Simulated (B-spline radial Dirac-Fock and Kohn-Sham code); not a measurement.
## Photoemission from Ra at 3450 eV, detector at θ = 54.7°, φ = 0°

System: the Ra atom in the configuration [Rn] 7s2. Method: Dirac-Hartree-Slater photoionisation with a Latter tail; cross sections with all multipoles, angular parameters from the dipole term and its interference with E2. Computed with a B-spline atomic structure program. Thresholds are tabulated edges, those marked * orbital energies of the model. For linearly polarised light dσ/dΩ = σ/(4π) [1 + β P₂(cos θ) + (δ + γ cos²θ) sin θ cos φ], with θ from the polarisation vector and φ the angle between the beam and the projection of the electron momentum on the plane normal to the polarisation. The dipole factor is 1 + βP₂ and the non-dipole term is the rest of the bracket. Open shells are filled statistically over j.

```csv
subshell,threshold (eV),σ (kb),β,γ,δ,dipole factor,non-dipole term,dσ/dΩ (kb/sr)
3d3/2,3248.0,187,0.38,-0.15,-0.031,1.000,-0.065,13.9
3d5/2,3105.0,261,0.63,-0.24,-0.040,1.001,-0.097,18.8
4s,1208.0,9.03,1.81,0.56,-0.002,1.002,+0.151,0.828
4p1/2,1058.0,11.3,1.63,0.21,-0.005,1.001,+0.053,0.946
4p3/2,879.0,27.1,1.61,0.03,0.000,1.001,+0.009,2.18
4d3/2,636.0,30.2,1.35,0.02,0.034,1.001,+0.034,2.48
4d5/2,603.0,41.7,1.36,0.08,0.030,1.001,+0.045,3.47
4f5/2,299.0,15.5,1.06,0.62,0.149,1.001,+0.290,1.59
4f7/2,299.0,19.4,1.04,0.64,0.150,1.001,+0.297,2.01
5s,254.0,2.42,1.83,0.35,-0.003,1.002,+0.094,0.211
5p1/2,200.0,2.75,1.71,0.08,-0.009,1.002,+0.014,0.222
5p3/2,153.0,6.11,1.69,-0.02,0.000,1.001,-0.006,0.484
5d3/2,68.00,5.06,1.42,0.09,0.034,1.001,+0.054,0.424
5d5/2,68.00,6.90,1.40,0.15,0.031,1.001,+0.065,0.586
6s,38.98*,0.473,1.83,0.32,-0.003,1.002,+0.084,0.0408
6p1/2,24.33*,0.447,1.72,0.06,-0.009,1.002,+0.009,0.0359
6p3/2,18.06*,0.915,1.70,-0.03,0.001,1.001,-0.008,0.0724
7s,4.55*,0.0448,1.83,0.31,-0.003,1.002,+0.082,0.00387
```
